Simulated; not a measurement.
Reaction (ligand exchange at the Al–O bond): `B[O][AlH][CH3]` + `CBN` → `CB[NH][AlH][CH3]` + `BO`

Isolated molecules relaxed with PBE0-D4/def2-TZVP; ΔE leaves out vibrations. CCSD(T)/CBS adds triple-zeta CCSD(T) − MP2 to the extrapolated MP2 energy (def2 sets, frozen cores). This one scheme is used for every species. Functionals use def2-TZVPP. Each species was taken in one conformer, which may not be the lowest.

| level | ΔE (kcal/mol) |
| --- | --- |
| r2SCAN0 | 15.9 |
| MP2/def2-SVP | 14.7 |

Task: What does CCSD(T)/CBS give? (An estimate is asked.)

Result: Computed: +14.8 kcal/mol. The listed levels differ from it by 1.1, -0.1 kcal/mol.

Task: What do rigid-rotor, harmonic-oscillator terms from PBE0-D4/def2-TZVP frequencies (298.15 K, 1 bar) make of the CCSD(T)/CBS value? (An estimate is asked.)

Result: The calculation gave: ΔZPE = +0.1 kcal/mol, ΔH = +14.8 kcal/mol, ΔS = -12 J/(mol·K), ΔG = +15.6 kcal/mol. Modes under 50 cm⁻¹ make the entropy rough.

Largest T1 diagnostic among the species: 0.014.

The D4 term adds −1.1 kcal/mol with B3LYP and −0.6 kcal/mol with PBE0; it sums over pairs of atoms, weighted by their polarisabilities, and B3LYP, whose exchange is more repulsive, gets the larger term. In def2-TZVPP, CCSD(T) changes the Hartree–Fock value by −3.5 kcal/mol (the triples alone add −0.6 kcal/mol) and MP2 changes it by −3.5 kcal/mol. Leaving LDA and LC-ωPBE aside and taking each functional with its dispersion term where it has one, the values, not all of them listed here, spread over 2.8 kcal/mol, from revPBE-D4 to CAM-B3LYP-D4.

B3LYP here is the variant with VWN-RPA as its local correlation; programs differ in this.

CCSD(T)/CBS has its own doubt, a few kJ/mol and more with outer-core shells, so smaller differences from it don't rank the levels.

Wall-clock times of runs on species here (5 to 14 atoms): revPBE-D4/def2-TZVPP single point (4 runs), 0.55 to 2.5 s each; PBE0-D4/def2-TZVPP single point (4 runs), 0.65 to 3.3 s each; CAM-B3LYP-D4/def2-TZVPP single point (4 runs), 0.75 to 3.8 s each; LC-wPBE/def2-TZVPP single point (2 runs), 2.2 to 3.2 s each; PBE0-D4/def2-TZVP relaxation (4 runs), 3.9 s to 1.7 min each; PBE0-D4/def2-TZVP vibrational analysis (4 runs), 13 s to 2.2 min each. They ran on 2 to 4 threads of Arm Neoverse V1 or Arm Neoverse V2 (where recorded). Some hosts were shared with other jobs. The program was a development build.
